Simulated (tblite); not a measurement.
Compound: C7H10OSSi.
Numbering: `[SiH3:1][CH2:2][O:3][c:4]1[cH:5][cH:6][cH:7][cH:8][c:9]1[SH:10]` (hydrogens: H11, H12, H13 on Si1; H14, H15 on C2; H16 on C5; H17 on C6; H18 on C7; H19 on C8; H20 on S10)

Cartesian coordinates in Å at the GFN2-xTB level; atoms count from 1:
```
atom  x, y, z in Å
Si1   -3.1638    0.7095    1.3405
C2    -1.5395   -0.2686    1.1104
O3    -0.8607    0.4373    0.0859
C4     0.3629   -0.0010   -0.3376
C5     1.0202   -1.1133    0.1662
C6     2.2619   -1.4822   -0.3276
C7     2.8639   -0.7450   -1.3290
C8     2.2193    0.3675   -1.8407
C9     0.9787    0.7431   -1.3551
S10    0.1904    2.1713   -2.0379
H11   -3.9414    0.0509    2.3896
H12   -2.8065    2.0757    1.7163
H13   -3.8710    0.6969    0.0617
H14   -0.9326   -0.2905    2.0224
H15   -1.7168   -1.3059    0.8048
H16    0.5675   -1.7018    0.9489
H17    2.7541   -2.3515    0.0812
H18    3.8304   -1.0305   -1.7140
H19    2.6708    0.9572   -2.6239
H20   -0.8929    2.0915   -1.2737
```

Computed values, GFN2-xTB/tblite, gas phase, harmonic and unscaled. Against measured fundamentals such values can be off by several per cent, at times by over 20. Modes of hydrogen on silicon and sulfur can be 10 to 20 % off. One conformer, not necessarily the lowest.

Problem. How many normal modes are there?

Solution. 20 atoms, non-linear: 3N − 6 = 54.

Problem. What is the point group of the computed structure, and how do the modes divide by symmetry?

Solution. Cs. The vibrations span 35 a′ + 19 a″.

Problem. How many distinct wavenumbers does the calculation give?

Solution. 54: Cs has no degenerate species.

Problem. How many fundamentals are allowed in the infrared by symmetry?

Solution. 54 of 54: in Cs every mode is allowed. All fundamentals are allowed in the Raman spectrum.

Problem. How large is the harmonic zero-point energy?

Solution. ½Σν̃ = 30988 cm⁻¹ = 88.6 kcal/mol (54 modes), 43.9 kcal/mol of it from above 1550 cm⁻¹.

Problem. How far is the lowest real mode excited at 298.15 K, as a harmonic oscillator?

Solution. θ = hcν̃/k = 55 K for 38.3 cm⁻¹, so N1/N0 = 0.83 and ⟨v⟩ = 1/(exp(θ/T) − 1) = 4.9.

Cost: the GFN2-xTB harmonic vibrations run behind this (20 atoms in its input) took 1.7 s of wall time on one thread of Arm Neoverse N1, with a peak memory of 0.18 GiB. The host was shared with other jobs, which can slow a run.
